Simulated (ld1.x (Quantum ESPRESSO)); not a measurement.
## Scattering properties, PAW potential for hafnium

| Quantity | Value |
| --- | --- |
| Element | Hf |
| Generator | ld1.x (Quantum ESPRESSO) 7.5 |
| Type | PAW |
| Functional | revPBE |
| Relativity | scalar-relativistic |
| Frozen core | [Kr] 4d10 4f14 5s2 |
| Valence charge | 10 |
| Reference configuration | 5p6 5d2 6s2 6p0 |
| Partial waves | 6s (bound): rcut 2.60, rcutus 3.40 bohr; 6s channel at 2.25 Ry: rcut 2.60, rcutus 3.40 bohr; 5p (bound): rcut 2.35, rcutus 2.55 bohr; 6p (bound, empty): rcut 2.35, rcutus 2.55 bohr; 5d (bound): rcut 2.80, rcutus 3.10 bohr; 5d channel at 3 Ry: rcut 2.80, rcutus 3.10 bohr |
| Local potential | all-electron potential smoothed inside 2.25 bohr (lloc = -1) |
| Core correction | Bessel-smoothed model core inside 1.70 bohr |
| Augmentation charge | PSQ, inside the norm-conserving radii |

The phase is arctan(r·u′/u) with u = r·R(r), unwrapped; energies in Ry, scanned from -5 to 5 Ry. A pole is an energy at which the radial function vanishes at the test radius. The pseudo phase is shifted by a multiple of π to meet the all-electron one at the reference energy, and phase errors are pseudo minus all-electron; the curves can meet again beyond the range given. Levels narrower than the energy grid can be missing from the lists of poles.

```json
{"channel": "s", "radius (bohr)": "3.69", "reference energy (Ry)": "-0.37", "poles, all-electron": "-4.93, 0.36, 4.60", "poles, pseudo": "-1.10, 0.36, 4.50", "unbroken range about the reference energy with phases within 0.05 rad": "above -1.0", "phase error 1 Ry above the reference energy (rad)": "+0.001"}
{"channel": "p", "radius (bohr)": "3.69", "reference energy (Ry)": "-0.10", "poles, all-electron": "-2.60, 1.24", "poles, pseudo": "-2.60, 0.60, 3.44", "unbroken range about the reference energy with phases within 0.05 rad": "-1.5 to 0.1", "phase error 1 Ry above the reference energy (rad)": "-0.447"}
{"channel": "d", "radius (bohr)": "3.69", "reference energy (Ry)": "-0.19", "poles, all-electron": "0.01, 2.91", "poles, pseudo": "0.01, 2.91", "unbroken range about the reference energy with phases within 0.05 rad": "below 4.8", "phase error 1 Ry above the reference energy (rad)": "-0.008"}
```

Note: ghost state, extra bound levels that the all-electron valence spectrum of the same l lacks: s at -15.0 eV (p not tested). A true bound ghost makes a file unfit for plane-wave use. Its overlap operator is not positive definite in a basis up to 400 Ry (lowest eigenvalue p -2.43), so the file is unfit for use: the generalised eigenproblem breaks down once the basis is large enough, and its test numbers describe a broken file.

Phases in the p channel:

```csv
E (Ry),all-electron,pseudo
-5.00,1.444,1.444
-4.48,1.436,1.437
-3.96,1.426,1.428
-3.44,1.413,1.416
-2.92,1.393,1.399
-2.40,-1.750,-1.735
-1.88,-1.787,-3.775
-1.36,-1.838,-1.875
-0.84,-1.940,-1.967
-0.32,-2.285,-2.300
0.20,-3.995,-4.089
0.72,-4.566,-4.829
1.24,-4.712,-6.781
1.76,-4.801,-7.613
2.28,-4.903,-7.747
2.80,-5.138,-7.808
3.32,-6.576,-7.847
3.84,-7.544,-7.876
4.36,-7.714,-7.903
4.88,-7.785,-7.929
```

Time and hardware: the calculation behind this took 5.2 s of wall time on one thread (processor not recorded).
